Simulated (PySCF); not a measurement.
# How methods differ on the ionisation energy of Mt⁸⁸⁺

Mt⁸⁸⁺ [Ar] 3d3 (4F) → Mt⁸⁹⁺ [Ar] 3d2 (3F), as a difference of total energies. All numbers are calculated (PySCF 2.14, the spin-free X2C one-electron Hamiltonian (Gaussian nucleus), in an even-tempered Gaussian basis (16 s from 35 bohr⁻², ratio 2.5; 13 p from 45 bohr⁻², ratio 2.5; 7 d from 45 bohr⁻², ratio 2.5; 4 f from 160 bohr⁻², ratio 2.7; 3 g from 240 bohr⁻², ratio 2.7)). Correlated levels: outer shells: [Ne] frozen; virtual orbitals above 40 to 60 times the deepest correlated orbital energy dropped. The calculations carry no spin-orbit coupling.

```csv
method,ionisation energy (eV)
UHF,13192.0
LDA,13187.7
PBE,13188.9
PBE0,13190.1
r2SCAN,13193.2
PW91,13189.9
revPBE,13188.9
MP2 (outer shells),13192.2
SCS-MP2 (outer shells),13191.9
```

Spin-orbit coupling is strong in these open shells (close to jj coupling). The scalar numbers leave it out and a first-order estimate fails, so it can dominate the gap to the real levels.

Breit and QED terms and the two-electron picture change are absent.

For comparison: 13400 ± 300 eV (theoretical estimate listed by NIST; NIST Atomic Spectra Database, ionization energies).
